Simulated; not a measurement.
Trend from Hf4+ to Rn4+: ionisation energy by Delta-SCF between NIST ground configurations, and size. Calculated with a radial shooting solver on a logarithmic mesh with Libxc functionals: scalar-relativistic Kohn-Sham, PBE, spin-polarised, spherical densities, point nucleus; open shells are filled with parallel spins first (spin-orbit coupling, left out, can overturn this in heavy ions).

\begin{tabular}{lrrrrrrr}
species & configuration & configuration of the ion & IE (eV) & NIST (eV) & kind & outermost & <r> outermost (bohr) \\ \hline
Hf4+ & [Xe] 4f14 & [Xe] 4f13 & 69.491 & 68.37 & semi-emp. & 5p & 1.30 \\
Ta4+ & [Xe] 4f14 5d1 & [Xe] 4f14 & 47.788 & 48.27 & semi-emp. & 5d & 1.73 \\
W4+ & [Xe] 4f14 5d2 & [Xe] 4f14 5d1 & 50.748 & 51.6 & semi-emp. & 5d & 1.66 \\
Re4+ & [Xe] 4f14 5d3 & [Xe] 4f14 5d2 & 53.628 & 52 & theory & 5d & 1.59 \\
Os4+ & [Xe] 4f14 5d4 & [Xe] 4f14 5d3 & 56.441 & 55 & theory & 5d & 1.53 \\
Ir4+ & [Xe] 4f14 5d5 & [Xe] 4f14 5d4 & 59.198 & 57 & theory & 5d & 1.48 \\
Pt4+ & [Xe] 4f14 5d6 & [Xe] 4f14 5d5 & 57.783 & 56 & theory & 5d & 1.44 \\
Au4+ & [Xe] 4f14 5d7 & [Xe] 4f14 5d6 & 60.864 & 60 & theory & 5d & 1.39 \\
Hg4+ & [Xe] 4f14 5d8 & [Xe] 4f14 5d7 & 63.845 & 61.2 & exp. & 5d & 1.34 \\
Tl4+ & [Xe] 4f14 5d9 & [Xe] 4f14 5d8 & 66.744 & 62.6 & exp. & 5d & 1.30 \\
Pb4+ & [Xe] 4f14 5d10 & [Xe] 4f14 5d9 & 69.579 & 68.8 & semi-emp. & 5d & 1.26 \\
Bi4+ & [Xe] 4f14 5d10 6s1 & [Xe] 4f14 5d10 & 56.811 & 54.86 & exp. & 6s & 1.95 \\
Po4+ & [Hg] & [Xe] 4f14 5d10 6s1 & 59.386 & 57 & theory & 6s & 1.88 \\
At4+ & [Hg] 6p1 & [Hg] & 47.334 & 50.390 & semi-emp. & 6p & 2.17 \\
Rn4+ & [Hg] 6p2 & [Hg] 6p1 & 50.642 & 53 & theory & 6p & 2.08 \\
\end{tabular}

Reference values: NIST Atomic Spectra Database (exp. = measured, semi-emp. = semi-empirical, theory = theoretical value adopted there). Open shells are spherical and high-spin; term and fine-structure splittings are not resolved. Spin-orbit splitting is averaged out at the scalar-relativistic level.

Time and hardware: 30 timed runs behind this took 0.27 to 0.33 s of wall time each (median 0.3 s), on one thread (processor not recorded).
